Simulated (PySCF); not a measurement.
These 3 structures share the formula C2H10AlAs. Method: PySCF, PBE0-D3(BJ)/def2-SVP geometry optimisation, gas phase. Energies are electronic, without zero-point or thermal terms, for one conformer each. No frequencies were run at this level. Point groups hold within 0.08 Å.

Question: Order them by energy at this level, lowest first, and give relative energies in kcal/mol.
A. `[CH3:1][CH2:2][AlH2-:3][AsH3+:4]` with C1–C2–Al3–As4 -56°
B. `[CH3:1][CH2:2][AsH2+:3][AlH3-:4]` with C1–C2–As3–Al4 180°
C. `[H][As+:4]([H])([H])[AlH-:2]([CH3:1])[CH3:3]` with C1–Al2–As4–H 60° and -62° and 179°

Answer: C (0.0), B (10.7), A (10.8).

Neighbours under 2.5 kcal/mol apart (CC[AsH2+][AlH3-] and C[CH2][AlH2-][AsH3+]) can change places with a better method, another conformer or zero-point energy.

```csv
SMILES,E (Eh),E rel (kcal/mol),dipole (D),point group,"A, B, C (MHz)"
[CH3][AlH-]([CH3])[AsH3+],-2559.63081,0.0,3.48,near Cs,"4184, 1633, 1304"
CC[AsH2+][AlH3-],-2559.61373,10.7,5.16,–,"9118, 1472, 1331"
C[CH2][AlH2-][AsH3+],-2559.61358,10.8,3.62,C1,"4727, 1567, 1267"
```

Time and hardware: 3 timed runs behind this (PBE0-D3(BJ)/def2-SVP geometry optimisation; inputs of 14 atoms) took 2.3 to 4.4 min of wall time each, on one thread of Arm Neoverse N1 (where recorded). Some hosts were shared, so the times are rough.
